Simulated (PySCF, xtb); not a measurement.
One start, two levels: [CFCl2]+, start shape: T-shaped, trans Cl/F.

```xyz
4

C      0.0565    -0.2461     0.3667
F      0.4552     0.5990     1.2563
Cl    -0.4771    -1.3771    -0.8237
Cl    -0.0346     1.0242    -0.7993
```
Charge +1, spin multiplicity 1.

With GFN2-xTB in xtb 6.7.1 the first stationary point (minimum) lies 84.4 kcal/mol below the start; the intended bonds are there, in a shape that is trigonal planar; point group C2v.

Question: What does B3LYP-D3(BJ)/def2-SVP, restricted, density fitting as run in PySCF give from the same start?

Answer: The same connectivity: the first stationary point (minimum) lies 113.2 kcal/mol below the start; the intended bonds are there, in a shape that is trigonal planar; point group C2v.
Bonds (Å): C1–F2 1.265, C1–Cl3 1.644, C1–Cl4 1.644; angles (°): F2–C1–Cl3 118.0, F2–C1–Cl4 118.0, Cl3–C1–Cl4 124.1.  Bonds are judged by distance (1.2 times the sum of covalent radii, 1.32 for bridging hydrogen, 1.5 where pieces are held stiffly; atoms across a flat four-ring of two O, N, S or halogen bridges, and doubly bridged s-block atoms, are not joined).
